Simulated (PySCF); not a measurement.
C₄H₇BFN, SMILES CCC1=NCB1F. Geometry: r2SCAN-D4/def2-SVP. This is a generated structure with no PubChem entry under its InChIKey; it may be hypothetical. Other conformers were not sampled.

Q: Give the equilibrium geometry at r2SCAN-D4/def2-SVP (PySCF confirms it by a frequency run) as bond lengths and angles. (The exact figures need the calculation; the answer reports its results.)

A: Several could match; the one computed here: 
Atoms: C1 C2 C3 N4 C5 B6 F7 H8 H9 H10 H11 H12 H13 H14. Bonds (Å): C1–C2 1.532, C1–H8 1.100, C1–H9 1.101, C1–H10 1.101, C2–C3 1.486, C2–H11 1.103, C2–H12 1.105, C3–N4 1.306, C3–B6 1.556, N4–C5 1.518, C5–B6 1.575, C5–H13 1.102, C5–H14 1.099, B6–F7 1.327. Angles (°): C2–C1–H8 110.7, C2–C1–H9 111.1, C2–C1–H10 111.2, H8–C1–H9 107.9, H8–C1–H10 108.0, H9–C1–H10 107.8, C1–C2–C3 112.0, C1–C2–H11 111.1, C1–C2–H12 109.2, C3–C2–H11 108.7, C3–C2–H12 108.2, H11–C2–H12 107.6, C2–C3–N4 125.6, C2–C3–B6 145.9, N4–C3–B6 86.7, C3–N4–C5 100.6, N4–C5–B6 79.3, N4–C5–H13 113.5, N4–C5–H14 109.4, B6–C5–H13 120.8, B6–C5–H14 119.8, H13–C5–H14 109.7, C3–B6–C5 88.1, C3–B6–F7 131.1, C5–B6–F7 131.7.
Charge 0, spin multiplicity 1.
